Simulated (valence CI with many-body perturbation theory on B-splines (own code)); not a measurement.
## E1 transitions of Hs VI

Computed by relativistic CI+MBPT: three valence electrons over a frozen Dirac-Fock core [Rn] 5f14, radial functions for each j: 7 s, 7 p, 8 d, 6 f, 4 g, 1 h, with the one-electron correlation potential Σ1, the two-electron term Σ2, the three-electron term Σ3, Breit, model QED; selected CI, second order for the rest, scaled by the run's own slope (own B-spline code, finite nucleus).

No measured spectrum was set against this ion. As an estimate, terms of the open shell hold to 2 to 4 % of their energy, and close levels can change places; different configurations can be misplaced against each other by 1,000 to 8,000 cm⁻¹. The list stops below the first excitations out of the core.

Lines 1 to 50 of 600 in falling wavelength, among levels below 242160 cm⁻¹, chosen from the strongest by gf and those to the six lowest levels. Wavelengths and rates use the calculated energies, so an error of 2000 cm⁻¹ moves a line at 173.3 nm by 3.5 % and its rate by three times that or more. Electric multipoles are in the length gauge, E1 and E2 with the static RPA response of the core. Weak lines are less certain than strong ones. Lines between different terms over intervals too small for the method are left out, as are lines whose strength nearly cancels. Where a level lies close to another of its J and parity, the split of strength between their lines is uncertain.

Levels are named by their leading jj configuration (3d3/2^4 stands for four electrons in 3d with j = 3/2), which in mixed levels can hold well under half, so a name can repeat and another be missing. Letters in brackets count levels of one name in rising energy.

| λ vac (nm) | Upper | Lower | A (s⁻¹) | log gf | Branch % |
| --- | --- | --- | --- | --- | --- |
| 173.3 | (6d3/2 6d5/2 7p1/2) J=9/2 | (6d5/2^2 7s) J=9/2 | 1.32e+07 | -1.23 | 0.5 |
| 167.9 | (6d5/2 7s 7p1/2) J=5/2 | (6d5/2 7s^2) J=5/2 | 2.67e+07 | -1.17 | 0.8 |
| 167.5 | (6d3/2 6d5/2 7p1/2) J=5/2 [a] | (6d3/2 6d5/2 7s) J=3/2 [b] | 2.41e+07 | -1.22 | 0.8 |
| 164.2 | (6d3/2^2 7p3/2) J=5/2 | (6d3/2 7s^2) J=3/2 | 3.41e+07 | -1.08 | 0.4 |
| 161.9 | (6d3/2^2 7p1/2) J=5/2 | (6d3/2 6d5/2^2) J=5/2 [b] | 3.20e+07 | -1.12 | 2.4 |
| 158.9 | (6d5/2^2 7p1/2) J=5/2 | (6d5/2^2 7s) J=3/2 | 1.32e+08 | -0.52 | 3.8 |
| 155.7 | (6d3/2 6d5/2 7p1/2) J=3/2 [b] | (6d3/2 6d5/2 7s) J=1/2 | 1.11e+08 | -0.79 | 2.7 |
| 153.4 | (6d3/2 7s 7p1/2) J=5/2 | (6d3/2 7s^2) J=3/2 | 1.24e+08 | -0.58 | 2.2 |
| 151.5 | (6d5/2^2 7p1/2) J=3/2 | (6d5/2^2 7s) J=3/2 | 7.07e+07 | -1.01 | 1.6 |
| 151.4 | (6d5/2 7s 7p1/2) J=7/2 | (6d5/2 7s^2) J=5/2 | 1.03e+08 | -0.55 | 2.0 |
| 151.0 | (6d3/2 6d5/2 7p1/2) J=7/2 [a] | (6d3/2 6d5/2 7s) J=5/2 [b] | 9.46e+07 | -0.59 | 4.3 |
| 150.3 | (6d3/2 7s 7p1/2) J=3/2 [b] | (6d3/2 7s^2) J=3/2 | 9.95e+07 | -0.87 | 2.0 |
| 148.8 | (6d3/2 6d5/2 7p1/2) J=9/2 | (6d3/2 6d5/2 7s) J=7/2 [b] | 2.50e+08 | -0.08 | 9.1 |
| 147.9 | (6d3/2 6d5/2 7p1/2) J=1/2 | (6d3/2 6d5/2 7s) J=3/2 [b] | 1.17e+08 | -1.11 | 3.4 |
| 147.8 | (6d3/2 6d5/2 7p1/2) J=5/2 [b] | (6d5/2^3) J=5/2 | 4.90e+07 | -1.02 | 1.2 |
| 147.3 | (6d3/2^2 7p3/2) J=5/2 | (6d5/2^2 7s) J=3/2 | 5.07e+07 | -1.00 | 0.6 |
| 145.1 | (6d3/2 6d5/2 7p1/2) J=5/2 [b] | (6d3/2 6d5/2 7s) J=3/2 [b] | 1.30e+08 | -0.61 | 3.3 |
| 144.4 | (6d5/2^2 7p1/2) J=7/2 | (6d5/2^2 7s) J=7/2 | 1.60e+08 | -0.40 | 3.8 |
| 143.6 | (6d3/2 7s 7p1/2) J=3/2 [a] | (6d5/2^2 7s) J=5/2 | 4.99e+07 | -1.21 | 2.7 |
| 143.3 | (6d3/2 6d5/2 7p1/2) J=7/2 [a] | (6d3/2 6d5/2 7s) J=5/2 [a] | 1.02e+08 | -0.60 | 4.6 |
| 143.0 | (6d3/2^2 7p1/2) J=3/2 | (6d3/2 6d5/2^2) J=5/2 [b] | 9.84e+07 | -0.92 | 2.7 |
| 141.9 | (6d3/2^2 7p1/2) J=5/2 | (6d3/2 6d5/2^2) J=3/2 [a] | 1.59e+08 | -0.54 | 12.1 |
| 141.8 | (6d3/2 6d5/2 7p1/2) J=7/2 [b] | (6d3/2 6d5/2 7s) J=7/2 [b] | 2.07e+08 | -0.30 | 5.0 |
| 141.6 | (6d3/2 6d5/2 7p1/2) J=5/2 [a] | (6d3/2 6d5/2 7s) J=5/2 [a] | 1.42e+08 | -0.59 | 4.7 |
| 140.6 | (6d5/2^2 7p1/2) J=9/2 | (6d5/2^2 7s) J=7/2 | 3.23e+08 | -0.02 | 9.1 |
| 139.8 | (6d3/2^2 7p1/2) J=5/2 | (6d3/2^2 7s) J=5/2 | 2.07e+08 | -0.44 | 15.8 |
| 139.2 | (6d3/2 6d5/2 7p3/2) J=5/2 [c] | (6d5/2 7s^2) J=5/2 | 5.83e+07 | -0.99 | 0.8 |
| 138.7 | (6d5/2^2 7p1/2) J=1/2 | (6d5/2^2 7s) J=1/2 | 5.77e+08 | -0.48 | 10.3 |
| 138.3 | (6d5/2^2 7p1/2) J=5/2 | (6d5/2^2 7s) J=5/2 | 7.49e+07 | -0.89 | 2.2 |
| 137.9 | (6d3/2 6d5/2 7p1/2) J=3/2 [a] | (6d3/2 6d5/2 7s) J=5/2 [b] | 1.65e+08 | -0.72 | 5.4 |
| 137.8 | (6d3/2 6d5/2 7p3/2) J=5/2 [d] | (6d5/2 7s^2) J=5/2 | 7.21e+07 | -0.91 | 1.1 |
| 137.4 | (6d3/2 6d5/2 7p1/2) J=3/2 [b] | (6d3/2 6d5/2 7s) J=3/2 [b] | 1.11e+08 | -0.90 | 2.7 |
| 135.5 | (6d3/2^2 7p1/2) J=1/2 | (6d3/2^2 7s) J=1/2 | 6.62e+08 | -0.44 | 18.7 |
| 134.6 | (6d3/2 6d5/2 7p1/2) J=3/2 [a] | (6d3/2 6d5/2 7s) J=3/2 [a] | 1.39e+08 | -0.82 | 4.5 |
| 133.0 | (6d3/2 6d5/2 7p1/2) J=5/2 [b] | (6d3/2 6d5/2^2) J=3/2 [b] | 3.93e+07 | -1.20 | 1.0 |
| 132.9 | (6d3/2^2 7p1/2) J=5/2 | (6d3/2^2 7s) J=3/2 | 3.21e+08 | -0.29 | 24.5 |
| 132.6 | (6d5/2^2 7p1/2) J=3/2 | (6d5/2^2 7s) J=5/2 | 4.14e+08 | -0.36 | 9.2 |
| 131.7 | (6d3/2^2 7p3/2) J=3/2 [a] | (6d5/2^2 7s) J=5/2 | 9.10e+07 | -1.02 | 0.9 |
| 131.5 | (6d3/2 6d5/2 7p1/2) J=3/2 [a] | (6d3/2 6d5/2 7s) J=5/2 [a] | 3.14e+08 | -0.49 | 10.2 |
| 131.2 | (6d3/2 6d5/2 7p1/2) J=9/2 | (6d3/2 6d5/2 7s) J=9/2 | 3.76e+08 | -0.01 | 13.7 |
| 131.1 | (6d3/2 6d5/2 7p1/2) J=5/2 [b] | (6d3/2 6d5/2 7s) J=5/2 [b] | 9.81e+07 | -0.82 | 2.5 |
| 130.6 | (6d3/2 6d5/2 7p1/2) J=7/2 [a] | (6d3/2 6d5/2 7s) J=7/2 [a] | 3.81e+08 | -0.11 | 17.4 |
| 130.2 | (6d3/2 6d5/2 7p1/2) J=1/2 | (6d3/2 6d5/2 7s) J=3/2 [a] | 5.48e+08 | -0.56 | 15.7 |
| 130.0 | (6d5/2^2 7p1/2) J=7/2 | (6d5/2^2 7s) J=9/2 | 5.63e+08 | 0.06 | 13.3 |
| 129.5 | (6d3/2^2 7p3/2) J=5/2 | (6d5/2^2 7s) J=5/2 | 1.49e+08 | -0.65 | 1.9 |
| 129.3 | (6d5/2 7s 7p1/2) J=3/2 | (6d5/2 7s^2) J=5/2 | 1.53e+08 | -0.81 | 2.1 |
| 129.1 | (6d3/2 6d5/2 7p1/2) J=5/2 [a] | (6d3/2 6d5/2 7s) J=7/2 [a] | 4.96e+08 | -0.13 | 16.3 |
| 128.1 | (6d3/2 6d5/2 7p1/2) J=5/2 [b] | (6d3/2 6d5/2 7s) J=3/2 [a] | 1.53e+08 | -0.65 | 3.9 |
| 127.8 | (6d3/2 6d5/2 7p3/2) J=5/2 [e] | (6d5/2 7s^2) J=5/2 | 1.18e+08 | -0.76 | 1.4 |
| 127.1 | (6d3/2^2 7p1/2) J=3/2 | (6d3/2 6d5/2^2) J=3/2 [a] | 1.25e+08 | -0.92 | 3.4 |

How does gf follow from A for the line at 155.7 nm?

gf = 1.4992 × (2J+1)_upper × A / σ², with σ = 64207 cm⁻¹ and 2J+1 = 4: gf = 0.161.

Cost: the calculation behind this needed 1.7 min (wall time) on one thread of Intel Xeon at 2.3 GHz. The host was shared with other jobs.
